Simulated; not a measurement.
# Molecular dynamics of Cl4FHSi

The input (input.yaml):

```yaml
crystal:
  periodic: [false, false, false]
  atoms:
    - { symbol: Si, position_ang: [-0.25717, 0.035043, -0.063297] }
    - { symbol: F, position_ang: [-0.067145, -0.662335, 1.618095] }
    - { symbol: Cl, position_ang: [1.747852, 0.488283, -0.025445] }
    - { symbol: Cl, position_ang: [-0.879622, 1.453473, -1.431587] }
    - { symbol: Cl, position_ang: [-0.72808, -1.756747, -0.91203] }
    - { symbol: Cl, position_ang: [-2.165378, 0.652765, 1.305796] }
    - { symbol: H, position_ang: [-1.120857, -0.210483, 1.935768] }
basis:
  gaussian: { orbitals: def2-SVP }
hamiltonian:
  xc: pbe0
md:
  timestep: 0.5
  n_steps: 200
  ensemble: nve
  temperature: 100.0
  initial_velocities: maxwell_boltzmann
  seed: 2537
```

Run as:

```bash
$ dft run input.yaml --threads 2 --pin off --max-ram 3072MiB --backend cpu --events-out ev --progress --plain --runs-dir out
```

It starts at the highest image of a converged band, a first-order saddle point between two minima.

Output, in part (one step line in 4, the closing report, with atoms numbered from 0):

```
md step     0: t =     0.00 fs  T =   100.0 K  F+E_penalty+E_count = -60663.07730461 eV  E_kin = 0.064630 eV  conserved = -60663.01267461 eV  (23 SCF iters)
md step     4: t =     2.00 fs  T =    97.6 K  F+E_penalty+E_count = -60663.07575778 eV  E_kin = 0.063088 eV  conserved = -60663.01266963 eV  (22 SCF iters)
md step     8: t =     4.00 fs  T =    91.2 K  F+E_penalty+E_count = -60663.07159102 eV  E_kin = 0.058930 eV  conserved = -60663.01266071 eV  (23 SCF iters)
md step    12: t =     6.00 fs  T =    84.0 K  F+E_penalty+E_count = -60663.06694210 eV  E_kin = 0.054290 eV  conserved = -60663.01265211 eV  (22 SCF iters)
md step    16: t =     8.00 fs  T =    79.4 K  F+E_penalty+E_count = -60663.06393278 eV  E_kin = 0.051287 eV  conserved = -60663.01264554 eV  (23 SCF iters)
md step    20: t =    10.00 fs  T =    79.8 K  F+E_penalty+E_count = -60663.06422630 eV  E_kin = 0.051585 eV  conserved = -60663.01264111 eV  (24 SCF iters)
md step    24: t =    12.00 fs  T =    87.2 K  F+E_penalty+E_count = -60663.06900037 eV  E_kin = 0.056361 eV  conserved = -60663.01263939 eV  (23 SCF iters)
md step    28: t =    14.00 fs  T =   102.2 K  F+E_penalty+E_count = -60663.07871614 eV  E_kin = 0.066073 eV  conserved = -60663.01264268 eV  (23 SCF iters)
md step    32: t =    16.00 fs  T =   124.0 K  F+E_penalty+E_count = -60663.09278406 eV  E_kin = 0.080135 eV  conserved = -60663.01264859 eV  (27 SCF iters)
md step    36: t =    18.00 fs  T =   151.1 K  F+E_penalty+E_count = -60663.11028242 eV  E_kin = 0.097634 eV  conserved = -60663.01264827 eV  (28 SCF iters)
md step    40: t =    20.00 fs  T =   184.2 K  F+E_penalty+E_count = -60663.13171432 eV  E_kin = 0.119071 eV  conserved = -60663.01264359 eV  (25 SCF iters)
md step    44: t =    22.00 fs  T =   225.0 K  F+E_penalty+E_count = -60663.15805273 eV  E_kin = 0.145400 eV  conserved = -60663.01265257 eV  (27 SCF iters)
md step    48: t =    24.00 fs  T =   270.7 K  F+E_penalty+E_count = -60663.18759220 eV  E_kin = 0.174931 eV  conserved = -60663.01266096 eV  (26 SCF iters)
md step    52: t =    26.00 fs  T =   319.1 K  F+E_penalty+E_count = -60663.21887868 eV  E_kin = 0.206222 eV  conserved = -60663.01265710 eV  (26 SCF iters)
md step    56: t =    28.00 fs  T =   371.5 K  F+E_penalty+E_count = -60663.25278953 eV  E_kin = 0.240119 eV  conserved = -60663.01267084 eV  (30 SCF iters)
md step    60: t =    30.00 fs  T =   424.3 K  F+E_penalty+E_count = -60663.28689854 eV  E_kin = 0.274211 eV  conserved = -60663.01268772 eV  (30 SCF iters)
md step    64: t =    32.00 fs  T =   472.8 K  F+E_penalty+E_count = -60663.31823970 eV  E_kin = 0.305557 eV  conserved = -60663.01268287 eV  (28 SCF iters)
md step    68: t =    34.00 fs  T =   517.9 K  F+E_penalty+E_count = -60663.34744605 eV  E_kin = 0.334749 eV  conserved = -60663.01269749 eV  (29 SCF iters)
md step    72: t =    36.00 fs  T =   557.8 K  F+E_penalty+E_count = -60663.37319772 eV  E_kin = 0.360509 eV  conserved = -60663.01268889 eV  (29 SCF iters)
md step    76: t =    38.00 fs  T =   597.9 K  F+E_penalty+E_count = -60663.39911692 eV  E_kin = 0.386453 eV  conserved = -60663.01266342 eV  (29 SCF iters)
md step    80: t =    40.00 fs  T =   648.4 K  F+E_penalty+E_count = -60663.43169971 eV  E_kin = 0.419029 eV  conserved = -60663.01267095 eV  (24 SCF iters)
md step    84: t =    42.00 fs  T =   706.6 K  F+E_penalty+E_count = -60663.46936628 eV  E_kin = 0.456695 eV  conserved = -60663.01267141 eV  (23 SCF iters)
md step    88: t =    44.00 fs  T =   770.3 K  F+E_penalty+E_count = -60663.51050290 eV  E_kin = 0.497831 eV  conserved = -60663.01267140 eV  (24 SCF iters)
md step    92: t =    46.00 fs  T =   837.5 K  F+E_penalty+E_count = -60663.55399442 eV  E_kin = 0.541294 eV  conserved = -60663.01270052 eV  (25 SCF iters)
md step    96: t =    48.00 fs  T =   899.9 K  F+E_penalty+E_count = -60663.59428529 eV  E_kin = 0.581586 eV  conserved = -60663.01269898 eV  (23 SCF iters)
md step   100: t =    50.00 fs  T =   956.9 K  F+E_penalty+E_count = -60663.63114920 eV  E_kin = 0.618453 eV  conserved = -60663.01269577 eV  (26 SCF iters)
md step   104: t =    52.00 fs  T =  1009.1 K  F+E_penalty+E_count = -60663.66491063 eV  E_kin = 0.652207 eV  conserved = -60663.01270339 eV  (22 SCF iters)
md step   108: t =    54.00 fs  T =  1055.2 K  F+E_penalty+E_count = -60663.69462129 eV  E_kin = 0.681947 eV  conserved = -60663.01267454 eV  (22 SCF iters)
md step   112: t =    56.00 fs  T =  1103.6 K  F+E_penalty+E_count = -60663.72593215 eV  E_kin = 0.713265 eV  conserved = -60663.01266747 eV  (22 SCF iters)
md step   116: t =    58.00 fs  T =  1157.8 K  F+E_penalty+E_count = -60663.76093616 eV  E_kin = 0.748262 eV  conserved = -60663.01267409 eV  (22 SCF iters)
md step   120: t =    60.00 fs  T =  1216.5 K  F+E_penalty+E_count = -60663.79890607 eV  E_kin = 0.786245 eV  conserved = -60663.01266067 eV  (22 SCF iters)
md step   124: t =    62.00 fs  T =  1282.7 K  F+E_penalty+E_count = -60663.84168898 eV  E_kin = 0.829009 eV  conserved = -60663.01268004 eV  (24 SCF iters)
md step   128: t =    64.00 fs  T =  1348.9 K  F+E_penalty+E_count = -60663.88451457 eV  E_kin = 0.871815 eV  conserved = -60663.01269949 eV  (22 SCF iters)
md step   132: t =    66.00 fs  T =  1408.2 K  F+E_penalty+E_count = -60663.92280265 eV  E_kin = 0.910103 eV  conserved = -60663.01269944 eV  (22 SCF iters)
md step   136: t =    68.00 fs  T =  1458.3 K  F+E_penalty+E_count = -60663.95524431 eV  E_kin = 0.942519 eV  conserved = -60663.01272551 eV  (30 SCF iters)
md step   140: t =    70.00 fs  T =  1492.1 K  F+E_penalty+E_count = -60663.97703869 eV  E_kin = 0.964325 eV  conserved = -60663.01271411 eV  (30 SCF iters)
md step   144: t =    72.00 fs  T =  1512.8 K  F+E_penalty+E_count = -60663.99043717 eV  E_kin = 0.977748 eV  conserved = -60663.01268912 eV  (24 SCF iters)
md step   148: t =    74.00 fs  T =  1529.0 K  F+E_penalty+E_count = -60664.00086966 eV  E_kin = 0.988183 eV  conserved = -60663.01268632 eV  (22 SCF iters)
md step   152: t =    76.00 fs  T =  1543.5 K  F+E_penalty+E_count = -60664.01025479 eV  E_kin = 0.997594 eV  conserved = -60663.01266037 eV  (22 SCF iters)
md step   156: t =    78.00 fs  T =  1564.5 K  F+E_penalty+E_count = -60664.02378337 eV  E_kin = 1.011121 eV  conserved = -60663.01266231 eV  (22 SCF iters)
md step   160: t =    80.00 fs  T =  1591.1 K  F+E_penalty+E_count = -60664.04104443 eV  E_kin = 1.028348 eV  conserved = -60663.01269664 eV  (22 SCF iters)
md step   164: t =    82.00 fs  T =  1615.2 K  F+E_penalty+E_count = -60664.05660572 eV  E_kin = 1.043911 eV  conserved = -60663.01269514 eV  (22 SCF iters)
md step   168: t =    84.00 fs  T =  1635.5 K  F+E_penalty+E_count = -60664.06970738 eV  E_kin = 1.056996 eV  conserved = -60663.01271180 eV  (22 SCF iters)
md step   172: t =    86.00 fs  T =  1646.8 K  F+E_penalty+E_count = -60664.07704007 eV  E_kin = 1.064326 eV  conserved = -60663.01271443 eV  (24 SCF iters)
md step   176: t =    88.00 fs  T =  1649.1 K  F+E_penalty+E_count = -60664.07849150 eV  E_kin = 1.065808 eV  conserved = -60663.01268343 eV  (24 SCF iters)
md step   180: t =    90.00 fs  T =  1651.5 K  F+E_penalty+E_count = -60664.08007783 eV  E_kin = 1.067394 eV  conserved = -60663.01268368 eV  (23 SCF iters)
md step   184: t =    92.00 fs  T =  1656.3 K  F+E_penalty+E_count = -60664.08313706 eV  E_kin = 1.070470 eV  conserved = -60663.01266679 eV  (24 SCF iters)
md step   188: t =    94.00 fs  T =  1669.4 K  F+E_penalty+E_count = -60664.09156620 eV  E_kin = 1.078915 eV  conserved = -60663.01265105 eV  (24 SCF iters)
md step   192: t =    96.00 fs  T =  1695.5 K  F+E_penalty+E_count = -60664.10847707 eV  E_kin = 1.095804 eV  conserved = -60663.01267294 eV  (23 SCF iters)
md step   196: t =    98.00 fs  T =  1728.6 K  F+E_penalty+E_count = -60664.12988298 eV  E_kin = 1.117210 eV  conserved = -60663.01267281 eV  (24 SCF iters)
md step   200: t =   100.00 fs  T =  1767.1 K  F+E_penalty+E_count = -60664.15477417 eV  E_kin = 1.142087 eV  conserved = -60663.01268676 eV  (26 SCF iters)
Total energy: -60664.15479794 eV, -2229.3665691831 hartree
Atom 0 at     0.239192    -0.239274    -0.224393 Å, force    -0.574945     0.405077     0.911736 eV/Å
Atom 1 at    -0.098336    -0.293828     1.364623 Å, force     0.424739    -0.555057    -0.527658 eV/Å
Atom 2 at     2.173972     0.461671    -0.317183 Å, force    -0.409909    -0.866558    -0.231490 eV/Å
Atom 3 at    -0.923465     1.227495    -0.910706 Å, force    -0.267728     0.997317    -0.708613 eV/Å
Atom 4 at    -0.606308    -1.875877    -1.146644 Å, force     1.029997     0.021605     0.354851 eV/Å
Atom 5 at    -2.996311     1.030633     1.556498 Å, force    -0.240731     0.117628     0.024004 eV/Å
Atom 6 at    -2.866594     0.270927     2.577164 Å, force     0.038579    -0.120012     0.177170 eV/Å
Dipole moment:     0.135259    -0.253547     0.073525 e Å
```

The run went to its last step. The conserved energy stayed within 0.0076 meV per atom of its start (net change -0.0017 meV per atom), so the integration is sound. The kinetic energy rose, since the run started high on the potential surface and went downhill. It ends in pieces (Cl3FSi + ClH), so much of that is their flight and rotation, not heat. A run of 0.1 ps of so small a system gives no equilibrium averages. The orbitals stay closed-shell, which can raise the energy where a bond breaks towards radicals; this wasn't checked here.

Between its relaxed ends the band would form Si1–Cl6, F2–H7 and break Si1–F2, Cl6–H7. These pairs go: Si1–Cl6 2.43 → 3.91 Å, F2–H7 1.19 → 3.07 Å, Si1–F2 1.83 → 1.63 Å, Cl6–H7 1.49 → 1.28 Å. In the last frame they stand as before the step (other bonds may differ from the relaxed reactants and products). It ends as Cl3FSi + ClH. Pairs count as bonded within 1.25 times the sum of covalent radii (0.12 Å more for H–H).

Last frame:

```xyz
7
Properties=species:S:1:pos:R:3
Si 0.239 -0.239 -0.224
F -0.098 -0.294 1.365
Cl 2.174 0.462 -0.317
Cl -0.923 1.228 -0.911
Cl -0.606 -1.876 -1.147
Cl -2.996 1.031 1.556
H -2.867 0.271 2.577
```

The run took 6.4 min on 2 threads of Intel(R) Xeon(R) 6975P-C (Granite Rapids) (shared host), peak memory 0.31 GiB.
